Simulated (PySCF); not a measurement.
Structure elucidation problem

Molecular formula: C2H10OSi4. Simulated spectra:

¹H NMR (600 MHz, computed): δ 5.55 (s, 2H), 3.64 (s, 6H), 2.02 (s, 1H), 0.97 (br s, 1H).

¹³C{¹H} NMR (computed): δ 107.7 (CH), 84.8 (C).

[PySCF 2.14.0 with density-fitted response routines: NMR shieldings at PBE0/pcSseg-1/GIAO; coordinates at the GFN2-xTB level; one computed conformer; no solvent model; averaged over atoms made equivalent by symmetry, fast rotation or ring inversion; no relativistic terms]

References, each an isolated molecule treated in the same way: ¹H (σ = 31.72 ppm) and ¹³C (σ = 186.93 ppm) against TMS.

Which candidate is it?
A. [SiH3]C#C[SiH2][SiH2]O[SiH3]
B. C#C[Si]([SiH3])([SiH3])[SiH2]O
C. C#C[SiH2]O[SiH]([SiH3])[SiH3]
D. C#C[Si@@H](O[SiH3])[SiH2][SiH3]

Results:

B. 

- Rings plus π bonds: 2 (no ring in the answer).
- 2 carbon signals for 2 carbons: no two carbons are equivalent.
- Carbon types of the structure: 1 × C, 1 × CH, leaving 9 H on heteroatoms.
- δC 107.7: terminal alkyne carbon.
- δC 84.8: alkyne carbon; the triple bond shields along its axis, which puts it between sp3 and sp2 carbons.
- δH 3.64: hydrogen on a silicon bonded to Si.
- δH 2.02: hydrogen on a terminal alkyne carbon; it lies on the axis of the triple bond, in its shielding cone.
- δH 0.97: hydrogen on an oxygen bonded to Si; labile proton, position sensitive to the medium.

The others: [SiH3]C#C[SiH2][SiH2]O[SiH3] would give 4 signals for carbon-bound and other non-exchanging H, not 3; C#C[Si@@H](O[SiH3])[SiH2][SiH3] would give 6 signals for carbon-bound and other non-exchanging H, not 3; C#C[SiH2]O[SiH]([SiH3])[SiH3] would give 4 signals for carbon-bound and other non-exchanging H, not 3.

OH/NH shifts are gas-phase values; hydrogen bonding in solution moves them, usually downfield. Shifts are as computed. Against solution values, carbons near 30 ppm lie about +3 ppm off and those near 130 ppm about +5 ppm. Of 1309 compounds with measured shifts, 239 miss one by over three times the rms of a fit or turn the order of signals round; such compounds aren't used in these exercises. No couplings were computed; multiplicities are counted from neighbouring protons, with m where these are inequivalent, close in shift, in a saturated or five-membered ring or joined by F or P, and br s for small geminal =CH2 splittings.

Timing: 4 timed runs behind this (PBE0/pcSseg-1 NMR shielding; inputs of 17 atoms) took 37 to 62 s of wall time each, on one thread of Arm Neoverse N1 or Arm Neoverse V1. The hosts were shared, so the times are rough.
